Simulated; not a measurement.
Reactions of `COC=[N][GaH2]`.

Calculated with an electronic-structure code (gas phase, PBE0-D4/def2-TZVP geometries, no zero-point term in ΔE). CBS: MP2 limit from def2 TZ/QZ plus the TZ coupled-cluster correction, frozen cores. This one scheme is used for every species, atoms too. For atomizations the MP2-based limit and the directly extrapolated one differ by several kJ/mol either way, and by 10 to 25 for some Ge, Se and Sn compounds, so smaller differences from it don't rank the levels. Double bonds are as drawn, so ΔE can hold a change between cis and trans. No spin–orbit coupling; open shells (•) take unrestricted orbitals. Spin–orbit coupling would lower the free atoms: a little for C, O; clearly for Ga. Bonds to Ga, Ge are less sure, by a few kJ/mol each and by 10 to 20 or more in all where they break to atoms, as the def2 sets lack core-valence functions. Scalar relativity is left out up to krypton. One conformer a species, not always the lowest. Close contacts that the SMILES don't draw, and that count in the energies: Ga···N 2.14 Å in `N=C[SiH2][GaH2]`; Ga···F 2.18 Å in `FCB[O][GaH2]`.

Order these by ΔE at CCSD(T)/CBS, lowest first. (An estimate is asked.)
A. `CO/C=[N]/[GaH2]` + H₂O → `O/C=[N]/[GaH2]` + CH₃OH
B. `CO/C=[N]/[GaH2]` → 2 C• + Ga• + 6 H• + N• + O•
C. `CO/C=[N]/[GaH2]` + `C[SiH2]C=N` → `N=C[SiH2][GaH2]` + `C/N=C/OC`
D. `CO/C=[N]/[GaH2]` + `OBCF` → `FCB[O][GaH2]` + `COC=N`
E. `CO/C=[N]/[GaH2]` + `[OH][GeH3]` → `[GaH2][O][GeH3]` + `COC=N`
F. `CO/C=[N]/[GaH2]` + `CC(=O)O` → `O=[C](O)[GaH2]` + `C/N=C/OC`

D (-18.8 kcal/mol), E (-9.9 kcal/mol), A (+4.3 kcal/mol), C (+7.5 kcal/mol), F (+24.7 kcal/mol), B (+936.1 kcal/mol).

Largest T1 diagnostic: 0.017, for `O=[C](O)[GaH2]`.

Wall times of runs on species here (3 to 12 atoms): PBE0-D4/def2-TZVP relaxation (14 runs), 0.8 s to 2 min each; PBE0-D4/def2-TZVP vibrational analysis (14 runs), 0.8 s to 3 min each. They ran on 2 to 4 threads of various AMD EPYC, Arm Neoverse and Intel Xeon processors (where recorded). Some hosts were shared, so the times are rough. The program was a development build.
